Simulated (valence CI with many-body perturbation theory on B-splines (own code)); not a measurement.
Results of a calculation; reference values are marked as such.
**Level structure of Np¹¹⁺**

Method: valence CI with perturbative core correlation (CI+MBPT): four valence electrons over a frozen Dirac-Fock core [Xe] 4f14 5d10, a basis of 7 s, 7 p, 7 d, 7 f, 4 g, 2 h functions for each j, with the one-electron correlation potential Σ1, the two-electron term Σ2, the three-electron term Σ3, Breit, model QED; selected CI, second order for the rest, scaled by the run's own slope (own B-spline code, finite nucleus).

No measured levels were compared; by estimate levels hold to about 250 cm⁻¹ or 0.2 % of their energy and the worst to 1 %, as in measured heavy ions of charge 2 to 7; those with d or f electrons hold less well. Among the levels kept, up to 430 cm⁻¹ of a level comes from second order outside the variational space, and about a tenth of that is noise between levels of different J, which matters for small intervals.

Levels 181 to 225 of 236, with energies above the lowest level, 6s²6p² ³P_0. "Leading %" is the weight of the configuration and term that name the level; weights of strongly mixed levels are sums over their largest components and can fall short, so below about 35 % the name and the second component can differ from the true leading terms, or belong to a minority configuration.

```tsv
No.	Configuration	Term	J	E (eV)	Leading %	g	Second component
181	5f²6s6p	⁵D°	2	68.962	23	1.223	21 % 5f²6s6p ³D°
182	5f³6s	⁵I°	5	69.026	22	1.069	18 % 5f6s²6d ¹H°
183	5f²6s6p	³I°	6	69.037	35	1.131	26 % 5f²6s6p ³H°
184	5f6s²6d	³P°	0	69.064	37		25 % 5f²6s6p ³P°
185	5f²6s6p	⁵P°	2	69.124	20	1.564	19 % 5f²6s6p ⁵S°
186	6s²6p7s	³P°	1	69.158	15	1.119	14 % 5f6s²6d ³P°
187	5f²6s6p	³G°	4	69.178	29	1.063	12 % 5f²6s6p ³H°
188	5f³6s	⁵I°	5	69.245	68	0.953	7 % 5f²6s6p ³G°
189	5f²6s6p	³F°	3	69.370	32	1.087	20 % 5f²6s6p ³G°
190	5f²6s6p	³G°	5	69.375	39	1.216	21 % 5f²6s6p ⁵F°
191	5f²6s6p	⁵P°	2	69.441	18	1.459	12 % 5f6s²6d ³P°
192	5f²6s6p	³F°	2	69.544	36	0.792	22 % 5f6s6p² ³F°
193	5f6s²6d	³P°	1	69.577	15	0.937	13 % 5f²6s6p ³P°
194	5f³6s	⁵I°	6	69.670	27	1.101	17 % 5f²6s6p ³I°
195	5f²6s6p	⁵D°	4	69.737	28	1.241	14 % 5f²6s6p ³F°
196	5f³6s	⁵I°	6	69.750	65	1.083	10 % 5f²6s6p ³I°
197	5f²6s6p	³I°	7	69.806	66	1.173	20 % 5f²6s6p ⁵H°
198	5f²6s6p	³G°	4	69.973	18	1.104	9 % 5f6s6p² ³F°
199	5f²6s6p	³H°	5	70.041	21	1.098	14 % 5f6s²6d ¹H°
200	5f³6s	³D°	2	70.058	11	1.023	10 % 5f6s6p² ³F°
201	5f²6s6p	³P°	1	70.123	16	1.024	10 % 5f²6s6p ³D°
202	5f6s6p²	³F°	3	70.133	17	1.121	11 % 5f²6s6p ³D°
203	6s6p²6d	⁵F	1	70.149	48	0.395	29 % 6s6p²6d ³D
204	5f²6s6p	¹D°	2	70.265	20	0.961	11 % 5f6s6p² ³D°
205	5f²6s6p	⁵D°	3	70.313	12	1.221	11 % 5f²6s6p ⁵P°
206	5f³6s	⁵I°	7	70.323	40	1.121	28 % 5f²6s6p ³I°
207	5f²6s6p	³D°	3	70.383	10	1.152	9 % 5f²6s6p ⁵D°
208	5f³6s	⁵I°	7	70.401	52	1.139	21 % 5f²6s6p ³I°
209	5f²6s6p	¹H°	5	70.514	18	1.060	13 % 5f²6s6p ³G°
210	5f²6s6p	⁵D°	4	70.514	26	1.127	15 % 5f²6s6p ¹G°
211	5f³6s	⁵F°	1	70.537	24	1.360	24 % 5f²6s6p ³S°
212	5f³6s	⁵F°	1	70.580	57	0.673	11 % 5f²6s6p ³S°
213	5f²6s6p	³D°	2	70.596	10	1.097	10 % 5f²6s6p ³P°
214	5f²6s6p	⁵D°	3	70.599	18	1.232	18 % 5f²6s6p ⁵P°
215	6s6p²6d	⁵F	2	70.600	25	1.177	24 % 6s6p²6d ³D
216	5f²6s6p	³H°	6	70.641	38	1.094	22 % 5f²6s6p ¹I°
217	5f6s6p²	³F°	4	70.726	21	1.169	16 % 5f²6s6p ⁵D°
218	5f³6s	⁵F°	2	70.849	58	1.012	4 % 5f²6s6p ³F°
219	5f²6s6p	³I°	5	70.852	53	0.913	10 % 5f²6s6p ¹H°
220	5f³6s	⁵I°	8	70.903	82	1.229	11 % 5f³6s ³K°
221	5f²6s6p	⁵P°	3	70.939	25	1.186	10 % 5f²6s6p ³G°
222	5f²6s6p	¹G°	4	71.031	17	1.024	15 % 5f²6s6p ³G°
223	5f³6s	⁵F°	3	71.163	37	1.140	7 % 5f6s6p² ³D°
224	5f6s6p²	³F°	4	71.179	19	1.158	11 % 5f²6s6p ⁵D°
225	5f²6s6p	³I°	6	71.184	20	1.094	15 % 5f²6s6p ³H°
```

Names give the largest LS component (configuration and term), which can be under half, so a name can repeat, a term be missing and a line seem to break the LS rules; names also repeat where a configuration has a term twice.

Where two levels of one J and parity lie close, their mixing, g and order are uncertain.

Timing: the run behind this took 12 min on one thread of Intel Xeon at 2.3 GHz. The host was shared, so the time is rough.
